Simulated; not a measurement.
Reactions of `N[SiH](O)CO`.

Computed with an electronic-structure code on PBE0-D4/def2-TZVP structures; ΔE is electronic, products minus reactants. CCSD(T)/CBS is the MP2 limit (def2-TZVPP, def2-QZVPP) plus CCSD(T) − MP2 in def2-TZVPP, frozen cores. This one scheme is used for every species. Functionals use def2-TZVPP. B3LYP here is the variant with VWN-RPA as its local correlation; programs differ in this. Triplets are unrestricted, without spin–orbit coupling. For Br outer-core shells are correlated without core-valence functions, which leaves a few kJ/mol of doubt a bond. Scalar relativity is left out up to krypton. Each species was taken in one conformer, which may not be the lowest.

```tsv
reaction	CCSD(T)/CBS(def2) (eV)
`N[SiH](O)CO` → `OC(O)N[SiH3]`	1.83
`N[SiH](O)CO` + CH₃NH₂ → `CN[SiH](N)O` + CH₃OH	?
`N[SiH](O)CO` + HBr → `N[SiH](Br)CO` + H₂O	-0.11
`N[SiH](O)CO` + H₂O → `N[SiH](O)O` + CH₃OH	?
`N[SiH](O)CO` → `NC(O)O[SiH3]`	1.37
`N[SiH](O)CO` → `[CH2]` (triplet) + `N[SiH](O)O`	2.58
`N[SiH](O)CO` + SiH₄ → `OC[SiH](O)[SiH3]` + NH₃	?
`N[SiH](O)CO` → `N[SiH2]OCO`	0.40
`N[SiH](O)CO` + `C=O` → `O=C[SiH](O)CO` + NH₃	0.77
`N[SiH](O)CO` + H₂S → `OC[SiH](O)S` + NH₃	-0.05
```

Problem. Fill in the missing values. (Best estimate.)

Solution. Computed: `N[SiH](O)CO` + CH₃NH₂ → `CN[SiH](N)O` + CH₃OH: -0.87 eV; `N[SiH](O)CO` + H₂O → `N[SiH](O)O` + CH₃OH: -1.30 eV; `N[SiH](O)CO` + SiH₄ → `OC[SiH](O)[SiH3]` + NH₃: +0.80 eV.

Largest T1 diagnostic: 0.015, for `C=O`.

Wall times of runs on species here (2 to 13 atoms): PBE0-D4/def2-TZVPP single point (19 runs), 0.2 to 9.5 s each on 2 to 4 threads; MP2/def2-QZVPP single point (10 runs), 4.4 to 72 s each on 2 to 4 threads, plus one NVIDIA H100 GPU for one of the runs. They ran on various AMD EPYC, Arm Neoverse and Intel Xeon processors (where recorded). Some hosts and some GPUs were shared, so the times are rough. The program was a development build.
